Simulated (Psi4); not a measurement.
Input for Psi4:
```
memory 2 GB

molecule {
0 2
  C     0.01137253    0.00043044    0.89107543
  C     0.06264617   -0.66008582   -0.41729858
  C     0.04247067    0.66144996   -0.41767946
  H    -0.79304238   -0.01164344    1.60888743
  H     0.07098274   -1.56700412   -0.97228411
  H     0.02312338    1.56788010   -0.97318762
}

set basis 3-21g
set reference uks

energy('r2scan')
print_variables()
```

Task: Give the total energy at the level R2SCAN/3-21G in Psi4.

Result: -115.2220 Eh

Task: What is the computed nuclear repulsion energy (R2SCAN/3-21G)?

Result: 57.9584 Eh

Task: Predict the <S^2> from R2SCAN/3-21G.

Result: 0.753

Task: Predict the number of basis functions from R2SCAN/3-21G.

Result: 33

Task: What dipole moment does R2SCAN/3-21G give?

Result: 1.49 D

These values belong to the state on which the SCF converged, which isn't shown to be the lowest.
